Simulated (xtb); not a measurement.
xtb input (GFN2-xTB):

```bash
xtb mol.xyz --gfn 2 --ohess tight --chrg 0 --uhf 2
```
mol.xyz:
```
6

P     -1.02625730    -0.34463028     0.51162722
P      1.00787414     0.18192521     0.53832019
H     -1.43523807     0.98572043     0.36211665
H     -1.12493287    -0.54530911    -0.84621338
H      1.44819204    -1.02516715     0.16945182
H      1.15232066     0.71088762    -0.72984555
```

End of the output:

```
   temp. (K)  partition function   enthalpy   heat capacity  entropy
                                   cal/mol     cal/K/mol   cal/K/mol   J/K/mol
 298.15  VIB   2.75                 1025.372      7.599      5.448
         ROT  0.209E+05              888.752      2.981     22.745
         INT  0.573E+05             1914.125     10.580     28.193
         TR   0.519E+27             1481.254      4.968     38.461
         TOT                        3395.3785    15.5478    66.6539   278.8801

       T/K    H(0)-H(T)+PV         H(T)/Eh          T*S/Eh         G(T)/Eh
   ------------------------------------------------------------------------
    298.15    0.541088E-02    0.357593E-01    0.316694E-01    0.408991E-02
   ------------------------------------------------------------------------

         :::::::::::::::::::::::::::::::::::::::::::::::::::::
         ::                  THERMODYNAMIC                  ::
         :::::::::::::::::::::::::::::::::::::::::::::::::::::
         :: total free energy          -6.957294870519 Eh   ::
         ::.................................................::
         :: total energy               -6.961384781571 Eh   ::
         :: zero point energy           0.030348468812 Eh   ::
         :: G(RRHO) w/o ZPVE           -0.026258557760 Eh   ::
         :: G(RRHO) contrib.            0.004089911053 Eh   ::
         :::::::::::::::::::::::::::::::::::::::::::::::::::::
imag cut-off (cm-1) :    5.00
 found            1  significant imaginary frequency
 writing imag mode distorted coords to xtbhess.xyz
 for further optimization.

optimized geometry written to: xtbopt.xyz

           -------------------------------------------------
          | TOTAL ENERGY               -6.961384781571 Eh   |
          | TOTAL ENTHALPY             -6.925625432682 Eh   |
          | TOTAL FREE ENERGY          -6.957294870519 Eh   |
          | GRADIENT NORM               0.000169168202 Eh/α |
          | HOMO-LUMO GAP               3.413710184142 eV   |
           -------------------------------------------------

------------------------------------------------------------------------
------------------------------------------------------------------------
 total:
Note: The following floating-point exceptions are signalling: IEEE_UNDERFLOW_FLAG IEEE_DENORMAL
normal termination of xtb
 SCF:
 ANC optimizer:
 analytical hessian:
```
